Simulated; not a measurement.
All-electron atom: neutral protactinium in [Rn] 5f2 6d1 7s2 (the NIST ground configuration). Calculated with a radial shooting solver on a logarithmic mesh with Libxc functionals: Dirac Kohn-Sham, PBEsol, spin-unpolarised, spherical densities, point nucleus; open shells fill j = l - 1/2 first.

Radial electron density D(r) = 4 pi r^2 rho(r):

```
   r/bohr * D(r) (the largest magnitude, 176, reaches the edge; | marks zero)
 0.002325 |                  *
 0.002728 |                     *
 0.003201 |                         *
 0.003757 |                             *
 0.004409 |                                 *
 0.005173 |                                    *
 0.006071 |                                       *
 0.007182 |                                          *
 0.008428 |                                           *
  0.00989 |                                           *
  0.01161 |                                          *
  0.01362 |                                        *
  0.01598 |                                      *
  0.01876 |                                      *
  0.02201 |                                       *
  0.02583 |                                          *
  0.03031 |                                               *
  0.03557 |                                                    *
  0.04174 |                                                      *
  0.04899 |                                                     *
  0.05749 |                                                 *
  0.06746 |                                            *
  0.07917 |                                            *
   0.0929 |                                               *
    0.109 |                                                   *
   0.1279 |                                                    *
   0.1501 |                                             *
   0.1762 |                                    *
   0.2068 |                                *
   0.2426 |                                 *
   0.2847 |                                     *
   0.3341 |                                   *
   0.3921 |                           *
   0.4601 |                  *
     0.54 |             *
   0.6337 |           *
   0.7436 |          *
   0.8727 |        *
    1.024 |     *
    1.211 |   *
    1.422 |  *
    1.668 |  *
    1.958 | *
    2.297 |*
    2.696 |*
    3.164 *
    3.713 *
    4.357 *
    5.113 *
        6 *
    7.041 *
    8.263 *
    9.697 *
    11.38 *
    13.35 *
```

D(r) has 4 maxima, at r = 0.00898, 0.0428, 0.119, 0.296 bohr, and minima at 0.0183, 0.0755, 0.212 bohr, inside which lie 2.06, 10.91, 30.10 electrons.

Cost: the run behind this took 0.27 s of wall time on one thread (processor not recorded).
